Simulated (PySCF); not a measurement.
## The 28-electron isoelectronic series, non-relativistic

Calculated with PySCF 2.14 from differences of total energies of unrestricted determinants, without spin-orbit coupling. Each ion has its own even-tempered basis scaled to its charge (17s11p8d4f4g for the first); frozen: [Ne]. Ionisation energies in eV.

```tsv
ion	configuration	UHF	LDA	PBE	PBE0	r2SCAN	MP2 (outer shells)	NIST (with spin-orbit, Breit and QED)
Cd²⁰⁺	[Ar] 3d10 (1S)	969.02	969.48	968.66	969.30	969.45	970.76	963 ± 4 (t)
Te²⁴⁺	[Ar] 3d10 (1S)	1312.9	1312.9	1312.1	1312.8	1313.0	1314.6	1304 ± 4 (t)
Ba²⁸⁺	[Ar] 3d10 (1S)	1705.6	1705.1	1704.3	1705.2	1705.4	1707.2	1695 ± 4 (t)
Nd³²⁺	[Ar] 3d10 (1S)	2146.9	2145.9	2145.1	2146.1	2146.4	2148.5	2134 ± 4 (t)
Gd³⁶⁺	[Ar] 3d10 (1S)	2636.8	2635.3	2634.5	2635.7	2636.0	2638.4	2621 ± 5 (t)
Er⁴⁰⁺	[Ar] 3d10 (1S)	3175.2	3173.3	3172.5	3173.8	3174.2	3176.8	3157 ± 4 (t)
Hf⁴⁴⁺	[Ar] 3d10 (1S)	3762.2	3759.8	3759.1	3760.4	3760.9	3763.8	3741 ± 4 (t)
Os⁴⁸⁺	[Ar] 3d10 (1S)	4397.7	4394.8	4394.1	4395.6	4396.0	4399.3	4374 ± 4 (t)
Hg⁵²⁺	[Ar] 3d10 (1S)	5081.7	5078.3	5077.6	5079.2	5079.8	5083.3	5055 ± 4 (t)
Po⁵⁶⁺	[Ar] 3d10 (1S)	5814.1	5810.3	5809.6	5811.3	5811.9	5815.7	5785 ± 5 (t)
Rn⁵⁸⁺	[Ar] 3d10 (1S)	6198.5	6194.4	6193.7	6195.5	6196.1	6200.1	6169 ± 6 (t)
Th⁶²⁺	[Ar] 3d10 (1S)	7003.7	6999.1	6998.4	7000.3	7001.0	7005.3	6972 ± 15 (t)
Pu⁶⁶⁺	[Ar] 3d10 (1S)	7857.2	7852.1	7851.5	7853.6	7854.3	7858.8	7830 ± 40 (t)
Cf⁷⁰⁺	[Ar] 3d10 (1S)	8759.4	8753.8	8753.2	8755.3	8756.1	8761.0	8730 ± 60 (t)
No⁷⁴⁺	[Ar] 3d10 (1S)	9709.7	9703.6	9703.0	9705.3	9706.2	9711.3	9680 ± 90 (t)
Sg⁷⁸⁺	[Ar] 3d10 (1S)	10708.7	10702.1	10701.5	10703.9	10704.8	10710.3	10680 ± 120 (t)
Ds⁸²⁺	[Ar] 3d10 (1S)	11755.9	11748.8	11748.2	11750.8	11751.7	11757.4	11730 ± 170 (t)
```

Each ion has its own basis, so a series isn't perfectly smooth.

NIST values marked (s) are semi-empirical, (t) theoretical. Open shells are high-spin determinants of the terms that Hund's rules give.

All relativistic terms are absent from the calculated values; where these lie close to NIST, scalar and spin-orbit shifts of opposite sign can cancel.
